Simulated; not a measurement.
germanium atom (Ge), triplet. Base run: the program with HF/def2-SVP.

Input for the program:
Input:
```yaml
crystal:
  periodic: [false, false, false]
  atoms:
    - {symbol: Ge, position_ang: [0.00000000, 0.00000000, 0.00000000]}
basis:
  gaussian:
    orbitals: def2-SVP
hamiltonian:
  xc: hf
magnetization: {spin_polarized: true, initial_magnetization: 2}
```

Each row names what was changed in the base input (with any setting that the change needs).

```csv
change,ΔE vs base (eV),<S^2>
base,0.00,2.009
charge = -1; multiplicity = 2,0.25,1.779
charge = 1; multiplicity = 4,11.97,3.752
charge = 2; multiplicity = 3; reference = restricted open-shell,28.76,2.000
charge = 0; multiplicity = 1,1.69,0.000
charge = 0; multiplicity = 5,3.14,6.002
charge = 2; multiplicity = 3,28.74,2.001
reference = restricted open-shell,0.10,2.000
charge = 1; multiplicity = 4; reference = restricted open-shell,12.01,3.750
charge = 1; multiplicity = 2,7.45,0.759
charge = 0; multiplicity = 7,40.34,12.001
```

All states are at the same geometry, so the differences are vertical. Another spin state of an ion may lie lower. Anions depend strongly on diffuse functions, and one that lies above the neutral species isn't bound at this level. A row whose <S^2> is well above S(S+1) is a mixture of spin states.
